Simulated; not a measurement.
Consider the germylene loss: `C[SiH](F)[GeH3]` → `C[SiH2]F` + `[GeH2]`.

Gas-phase electronic energies from the program, PBE0-D4/def2-TZVP geometries. CCSD(T)/CBS adds triple-zeta CCSD(T) − MP2 to the extrapolated MP2 energy (def2 sets, frozen cores). DFT in def2-TZVPP. B3LYP here is the variant with VWN-RPA as its local correlation; programs differ in this. HSE06 is defined as in plane-wave codes. For Ge outer-core shells are correlated without core-valence functions, which leaves a few kJ/mol of doubt a bond. Scalar relativity is left out up to krypton.

```json
{"level": "revPBE-D4", "ΔE (kcal/mol)": "42.2", "difference from CCSD(T)/CBS": "-0.5"}
{"level": "BLYP-D4", "ΔE (kcal/mol)": "37.2", "difference from CCSD(T)/CBS": "-5.5"}
{"level": "B97M-V", "ΔE (kcal/mol)": "44.3", "difference from CCSD(T)/CBS": "1.6"}
{"level": "r2SCAN0-D4", "ΔE (kcal/mol)": "46.9", "difference from CCSD(T)/CBS": "4.2"}
{"level": "HSE06-D4", "ΔE (kcal/mol)": "45.9", "difference from CCSD(T)/CBS": "3.2"}
{"level": "ωB97X-V", "ΔE (kcal/mol)": "43.9", "difference from CCSD(T)/CBS": "1.2"}
{"level": "ωB97M-V", "ΔE (kcal/mol)": "40.4", "difference from CCSD(T)/CBS": "-2.3"}
{"level": "B2PLYP", "ΔE (kcal/mol)": "39.9", "difference from CCSD(T)/CBS": "-2.8"}
{"level": "PBE-QIDH", "ΔE (kcal/mol)": "47.0", "difference from CCSD(T)/CBS": "4.3"}
{"level": "revPBE", "ΔE (kcal/mol)": "38.5", "difference from CCSD(T)/CBS": "-4.2"}
{"level": "PBE0", "ΔE (kcal/mol)": "44.2", "difference from CCSD(T)/CBS": "1.5"}
{"level": "B3LYP", "ΔE (kcal/mol)": "36.3", "difference from CCSD(T)/CBS": "-6.4"}
{"level": "CAM-B3LYP", "ΔE (kcal/mol)": "39.5", "difference from CCSD(T)/CBS": "-3.2"}
{"level": "LC-ωPBE", "ΔE (kcal/mol)": "46.7", "difference from CCSD(T)/CBS": "4.0"}
{"level": "CCSD(T)/def2-TZVPP", "ΔE (kcal/mol)": "43.2", "difference from CCSD(T)/CBS": "0.5"}
{"level": "MP2/CBS(def2)", "ΔE (kcal/mol)": "45.6", "difference from CCSD(T)/CBS": "2.9"}
{"level": "CCSD(T)/CBS", "ΔE (kcal/mol)": "42.7", "difference from CCSD(T)/CBS": "0"}
```

What do rigid-rotor, harmonic-oscillator terms from PBE0-D4/def2-TZVP frequencies (298.15 K, 1 bar) make of the CCSD(T)/CBS value? (Best estimate.)

The program gave: ΔZPE = -2.8 kcal/mol, ΔH = +40.5 kcal/mol, ΔS = 144 J/(mol·K), ΔG = +30.2 kcal/mol.

Largest T1 diagnostic among the species: 0.012.

Leaving LDA and LC-ωPBE aside and taking each functional with its dispersion term where it has one, the values spread over 9.8 kcal/mol, from BLYP-D4 to PBE-QIDH. LDA lies +10.4 kcal/mol from PBE without D4. From BLYP to BHLYP (50 % exact exchange), in def2-TZVPP and without D4, ΔE moves by +4.7 kcal/mol. The D4 term adds +3.1 kcal/mol with B3LYP and +1.7 kcal/mol with PBE0; it sums over pairs of atoms, weighted by their polarisabilities, and B3LYP, whose exchange is more repulsive, gets the larger term.

CCSD(T)/CBS has its own doubt, a few kJ/mol and more with outer-core shells, so smaller differences from it don't rank the levels.

Wall times of runs on species here (3 to 11 atoms): BLYP-D4/def2-TZVPP single point (3 runs), 0.45 to 2.6 s each; PBE-D4/def2-TZVPP single point (3 runs), 0.6 to 3.1 s each; PBE0-D4/def2-TZVPP single point (3 runs), 0.55 to 3.2 s each; B97M-V/def2-TZVPP single point (3 runs), 1.7 to 9.5 s each; wB97M-V/def2-TZVPP single point (3 runs), 2 to 12 s each; PBE0-D4/def2-TZVP vibrational analysis (3 runs), 3 s to 3 min each. They ran on 2 to 4 threads of AMD EPYC 7R13 or Intel Xeon Platinum 8259CL (where recorded). Some hosts were shared, so the times are rough. The program was a development build.
